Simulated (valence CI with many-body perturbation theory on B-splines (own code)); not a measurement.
Mc94+: one-electron terms

Calculated by configuration interaction combined with many-body perturbation theory (CI+MBPT): three valence electrons over a frozen Dirac-Fock core [Ar], radial functions for each j: 7 s, 7 p, 8 d, 6 f, 4 g, 1 h, with the one-electron correlation potential Σ1, the two-electron term Σ2, the three-electron term Σ3, Breit, model QED; selected CI, second order for the rest, scaled by the run's own slope (own B-spline code, finite nucleus).

The last digits are not significant, and no measured levels were compared; by estimate large intervals hold to a few tenths of a per cent, small ones and those within an open d or f shell to about a per cent. Excitations out of the core, of the other parity, are not computed and may begin above about 425 eV (a cautious bound); beyond it only levels of the ground parity were kept, without lifetimes. Only levels of the ground parity were solved; by the run's estimate the other parity begins above the list, which can be wrong where configurations are misplaced. The start configuration was taken from a lighter ion of the sequence.

These are the spectroscopic orbitals of the CI (the correlating ones are not listed), shaped by the core and the other valence electrons. h is the expectation value of the core's Dirac-Fock operator, without the valence repulsion; Σ1 is computed up to l = 3 at one energy for each symmetry, that of its lowest orbital but kept below the first core excitation, so for empty shells it is not the orbital's own correlation shift; Breit and QED include the response of the core.

```
Orbital  h (hartree)  Σ1 (cm⁻¹)  Breit (cm⁻¹)  QED (cm⁻¹)  ⟨r⟩ (bohr)
  4s1/2      -381.93     -11455        111447       80380      0.1916
  5s1/2      -232.16      -4178         51175       38544      0.3160
  6s1/2      -155.77      -2060         27274       21258      0.4722
  4p1/2      -375.72     -13722        176420       21826      0.1848
  5p1/2      -229.12      -5098         82994       10504      0.3103
  6p1/2      -154.07      -2557         43542        5806      0.4675
  4p3/2      -326.78      -9878         66758       21090      0.2149
  5p3/2      -205.23      -3963         33242       10657      0.3481
  6p3/2      -140.68      -2045         22839        6073      0.5133
  3d3/2      -581.66     -26047        167753       -5182     0.09420
  4d3/2      -318.74     -13225         65430        -483      0.1989
  5d3/2      -201.34      -5297         32735         5.6      0.3343
  3d5/2      -559.63     -17159         90237        4207     0.09996
  4d5/2      -309.84     -11025         36273        2865      0.2059
  5d5/2      -196.83      -4260         18173        1647      0.3430
  4f5/2      -303.35     -30647         14330       -2572      0.1789
  5f5/2      -193.82     -11590          6429       -1213      0.3175
  4f7/2      -299.86     -19327          4363        -447      0.1824
  5f7/2      -191.97      -7483          2306        -132      0.3216
  5g7/2      -190.31                     1411        -474      0.2834
  5g9/2      -189.34                      211        95.7      0.2858
```

Among the shells of the start configuration 3d3, Σ1 is largest in size for 3d3/2, where it is 0.020 % of h.

Lowest root of each symmetry, sizes in configuration state functions:

```json
{"J": "1/2", "Parity": "even", "Roots": "2", "Reference": "54", "Variational": "2150", "Second order": "217", "Change by selected CI (cm⁻¹)": "-8821", "Change by second order (cm⁻¹)": "0"}
{"J": "3/2", "Parity": "even", "Roots": "3", "Reference": "90", "Variational": "3702", "Second order": "488", "Change by selected CI (cm⁻¹)": "-9659", "Change by second order (cm⁻¹)": "0"}
{"J": "5/2", "Parity": "even", "Roots": "3", "Reference": "102", "Variational": "4388", "Second order": "715", "Change by selected CI (cm⁻¹)": "-6992", "Change by second order (cm⁻¹)": "0"}
{"J": "7/2", "Parity": "even", "Roots": "2", "Reference": "89", "Variational": "4340", "Second order": "693", "Change by selected CI (cm⁻¹)": "-7723", "Change by second order (cm⁻¹)": "-1"}
{"J": "9/2", "Parity": "even", "Roots": "2", "Reference": "68", "Variational": "3787", "Second order": "491", "Change by selected CI (cm⁻¹)": "-7144", "Change by second order (cm⁻¹)": "0"}
```

Time and hardware: the calculation behind this took 12 s of wall time on one thread of Intel Xeon at 2.3 GHz. The host was shared with other jobs, which can slow a run.
